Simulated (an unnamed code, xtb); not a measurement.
PBE-D3(BJ) against CCSD(T) for SnH3, multiplicity 2. Each level is taken at its own relaxed geometries (xtb for GFN1-xTB; the unnamed code for the rest; where no basis is named, def2-TZVP with def2 ECPs; correlated levels with the program's default frozen cores; DFT functionals carry a dispersion term only where D3 is named).

The structure compared is the lowest at CCSD(T) among those that both levels reach and that pass the checks made (modes over 15 cm⁻¹, clear bonding, no singlet with degenerate open orbitals and, where defined, T1 under 0.022 for singlets or 0.03 for open shells and <S²> within 0.1 of the pure value). Its geometry at CCSD(T):

```xyz
4

Sn     0.0000     0.0000     0.4146
H      1.6130     0.0000    -0.1382
H     -0.8065     1.3969    -0.1382
H     -0.8065    -1.3969    -0.1382
```
Charge 0, spin multiplicity 2.

| quantity | GFN1-xTB | HF | PBE-D3(BJ) | PBE0-D3(BJ) | MP2 | CCSD(T) | PBE-D3(BJ) − CCSD(T) |
|---|---|---|---|---|---|---|---|
| D3h saddle (trigonal planar; mode on H atoms) above the C3v minimum (kcal/mol) | - | 9.5 | 6.9 | 7.0 | 6.1 | 6.5 | +0.4 |
| mean Sn–H bond (Å) | 1.734 | 1.711 | 1.732 | 1.715 | 1.691 | 1.705 | +0.027 |
| highest mode (cm⁻¹) | 1763 | 1990 | 1830 | 1912 | 2029 | 1958 | -127 |
| harmonic zero-point energy (kcal/mol) | 10.37 | 11.73 | 10.57 | 11.06 | 11.66 | 11.28 | -0.71 |

A dash: that level gave no like point that passes the checks.

Energy differences are electronic, without zero-point terms. The ab initio and DFT runs are unrestricted. Only some starts were tried; other isomers or loose complexes may lie lower. Modes are matched by rank, not by symmetry. 

CCSD(T) is a level with limits of its own, so these are differences from it and not errors. Differences are taken before rounding.
Like structures have the same bonds, angles within 12° and torsions within 30°; open shells and d-metal species must also agree within 0.045 Å and 12 % in the top mode, and such a diatomic may not be both longer by over 0.015 Å and stiffer by over 3 % at one level, to screen out the grossest mismatches of electronic state.
Spin–orbit coupling is left out, which matters for heavy atoms.
GFN1-xTB: This xTB method has no spin polarisation; the multiplicity only sets the occupations.
CCSD(T): Frozen orbitals beyond the core potentials: 4.
Bonds are judged by distance (1.2 times the sum of covalent radii, 1.32 for bridging hydrogen, 1.5 where pieces are held stiffly; atoms across a flat four-ring of two O, N, S or halogen bridges, and doubly bridged s-block atoms, are not joined).
